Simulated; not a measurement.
Mulliken charges of CH₃FGeO₂ (`[OH][Ge]1([F])[CH2][O]1`) from ωB97M-V/def2-TZVPP (PBE0-D4/def2-TZVP geometry).

```tsv
atom	x (Å)	y (Å)	z (Å)	charge (e)
O1	-0.654	1.554	1.210	-0.378
Ge2	0.266	0.208	0.590	0.861
F3	1.610	0.093	1.645	-0.342
C4	-0.066	-1.026	-0.782	-0.143
O5	0.637	0.210	-1.164	-0.430
H6	-1.184	1.964	0.518	0.184
H7	0.541	-1.927	-0.856	0.126
H8	-1.058	-1.134	-1.217	0.122
```

Problem. By hand: the dipole of these point charges (1 e Å = 4.8032 D).

Solution. Σ q r = (-0.618, -0.403, -0.061) e Å, of length 0.740 e Å = 3.55 D.

Problem. How does the dipole of the full density compare? (Best estimate.)

Solution. Computed: (-0.546, -0.191, -0.114) e Å, 2.83 D; the point charges give 1.25 times that, at 15° from its direction.

Point charges leave out the atoms' own dipoles, such as those of lone pairs, and Mulliken's split depends on the basis, so the two needn't agree.

Wall times of runs on this molecule (8 atoms): PBE0-D4/def2-TZVPP single point, 4.6 s; B97M-V/def2-TZVPP single point, 11 s; PBE0-D4/def2-TZVP relaxation, 75 s; PBE0-D4/def2-TZVP vibrational analysis, 3.7 min. They ran on 4 threads (processor not recorded). The program was a development build.
